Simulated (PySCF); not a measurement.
CHCl2 (SMILES Cl[CH]Cl), doublet, geometry from GFN2-xTB.

The PySCF input:
```python
from pyscf import gto, scf, dft

mol = gto.M(
    atom='''
C     0.14277263   -0.00896264    0.68359394
Cl   -0.04722300    1.45620990   -0.14607964
Cl   -0.05344861   -1.45182812   -0.18290682
H     0.85478161   -0.02071447    1.49120632
''',
    basis='6-31g*',
    spin=1,
    verbose=4,
)

mf = dft.UKS(mol)
mf.xc = 'tpss'
mf.kernel()
```

Question: What does this run give for the nuclear repulsion energy, number of basis functions?

Answer: 
| Quantity | Result |
|---|---|
| nuclear repulsion energy | 126.7951 Eh |
| number of basis functions | 52 |

Neither value depends on the functional or on the state on which the SCF converges: the nuclear repulsion follows from the nuclear charges and the geometry, the number of functions from the elements and the basis set (with spherical d functions here).
